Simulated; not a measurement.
Task: Db, configuration [Rn] 5f14 6d3 7s2. All-electron calculation, scalar-relativistic Kohn-Sham, r2SCAN, spin-polarised, spherical densities, finite nucleus; open shells are filled with parallel spins first (spin-orbit coupling, left out, can overturn this in heavy ions); meta-GGA in the generalised Kohn-Sham scheme; Fermi nuclear charge, rms radius 5.96 fm (estimated from 0.836 A^(1/3) + 0.57 fm). Program: a radial shooting solver on a logarithmic mesh with Libxc functionals. Some entries of the table are withheld. Estimate them.

orbital,occ.,eigenvalue (Ry),<r^2> (bohr^2)
1s down,1,-11891.71,0.0001756
1s up,1,-11891.70,0.0001756
2s up,1,-2349.997,0.002574
2s down,1,-2349.992,0.002574
2p up,3,-1841.544,0.002515
2p down,3,-1841.539,0.002515
3s down,1,-618.9930,0.01659
3s up,1,-618.9927,0.01659
3p down,3,-481.5042,0.01900
3p up,3,-481.5040,0.01900
3d up,5,-385.9441,0.01608
3d down,5,-385.9418,0.01608
4s up,1,-170.4106,0.07460
4s down,1,-170.4078,0.07460
4p up,3,-125.6786,0.09102
4p down,3,-125.6766,0.09102
4d up,5,-89.08220,0.09830
4d down,5,-89.07936,0.09830
4f up,7,-53.35215,0.09110
4f down,7,-53.34942,0.09109
5s up,1,-40.90369,0.2990
5s down,1,-40.89452,0.2991
5p up,3,-26.44033,0.3910
5p down,3,-26.43380,0.3911
5d up,5,-13.55891,0.5171
5d down,5,-13.55457,0.5169
6s up,1,-6.27265,1.397
6s down,1,-6.23382,1.378
6p up,3,-2.81841,2.289
6p down,3,-2.71259,2.224
5f up,7,(1),0.9747
5f down,7,(2),0.9536
7s up,1,-0.52755,10.56
7s down,1,-0.40467,12.37
6d up,3,-0.26602,7.375
6d down,0,-0.11106,8.641

Result: 
(1) 5f up eigenvalue (Ry): -1.75115
(2) 5f down eigenvalue (Ry): -1.72979

The calculation behind this took 0.27 s on one thread (processor not recorded).
